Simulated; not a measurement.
The numbers below are computed, except where a source is named.
Species: Hg4+. Configuration: [Kr] 4d10 4f14 5s2 5p5 5d8 6d1 (not the ground configuration).

Level of theory: scalar-relativistic Kohn-Sham, B86b exchange with PBE correlation, spin-polarised, spherical densities, point nucleus; open shells are filled with parallel spins first (spin-orbit coupling, left out, can overturn this in heavy ions) (a radial shooting solver on a logarithmic mesh with Libxc functionals).

Energy parts (eV):
total: -533787.85
kinetic: 599425.86
electron-nucleus: -1325325.54
Hartree: 202165.34
exchange-correlation: -10053.52

Orbitals (lengths in bohr, moments of r in powers of bohr; <r^-3> diverges for s and p1/2):
orbital  occ.  eigenvalue (eV)  <r^-3>      <r>
1s up       1        -83259.22       -  0.01658
1s down     1        -83259.07       -  0.01658
2s up       1        -14808.03       -  0.06990
2s down     1        -14807.73       -  0.06990
2p up       3        -12775.39   26800  0.06328
2p down     3        -12775.09   26800  0.06328
3s up       1        -3562.045       -   0.1806
3s down     1        -3561.871       -   0.1806
3p up       3        -2974.906    6160   0.1821
3p down     3        -2974.708    6159   0.1821
3d up       5        -2357.974   759.2   0.1650
3d down     5        -2357.709   759.1   0.1650
4s up       1        -832.3618       -   0.3991
4s down     1        -831.9754       -   0.3991
4p up       3        -639.8778    1493   0.4253
4p down     3        -639.5012    1493   0.4253
4d up       5        -411.7076   161.6   0.4487
4d down     5        -411.2671   161.6   0.4485
4f up       7        -158.7297   31.78   0.4814
4f down     7        -158.1287   31.90   0.4800
5s up       1        -180.0072       -   0.8930
5s down     1        -177.6279       -   0.8910
5p up       3        -127.2341   272.4    1.015
5p down     2        -124.6088   274.3    1.015
5d up       5         -66.3858   20.35    1.290
5d down     3         -63.8301   20.15    1.298
6d up       1         -24.7810   3.329    3.264

The highest occupied level is 6d up at -24.781 eV. The density falls to 0.001 e/bohr^3 at r = 4.21 bohr.

Run time: the calculation behind this took 0.31 s of wall time on one thread (processor not recorded).
